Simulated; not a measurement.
One start relaxed at several levels (unnamed code in def2-TZVP with def2 ECPs; PBE unrestricted, r2SCAN unrestricted, B3LYP (VWN5) unrestricted, PBE0 unrestricted): [InBr2]+, multiplicity 1.

```xyz
3

In     0.0054    -0.0152     0.0055
Br    -0.1823     2.0037    -1.5385
Br     0.1769    -1.9885     1.5330
```
Charge +1, spin multiplicity 1.

Bonds are judged by distance (1.2 times the sum of covalent radii, 1.32 for bridging hydrogen, 1.5 where pieces are held stiffly; atoms across a flat four-ring of two O, N, S or halogen bridges, and doubly bridged s-block atoms, are not joined).

| level | first stationary point | lowering from it (kcal/mol) | final structure | point group | Br–In bonds (Å) | lowest mode (cm⁻¹) | rough cost (core-s, shared machine) |
|---|---|---|---|---|---|---|---|
| PBE | minimum | 0.0 | same bonds, linear | D∞h | 2.368 | 64 | 90 |
| r2SCAN | minimum | 0.0 | same bonds, linear | D∞h | 2.347 | 66 | 200 |
| B3LYP (VWN5) | minimum | 0.0 | same bonds, linear | D∞h | 2.371 | 64 | 200 |
| PBE0 | minimum | 0.0 | same bonds, linear | D∞h | 2.346 | 67 | 200 |

No other multiplicity that converged ends lower. At the end point <S²> = 0.00. Spin–orbit coupling is left out, which matters for heavy atoms.
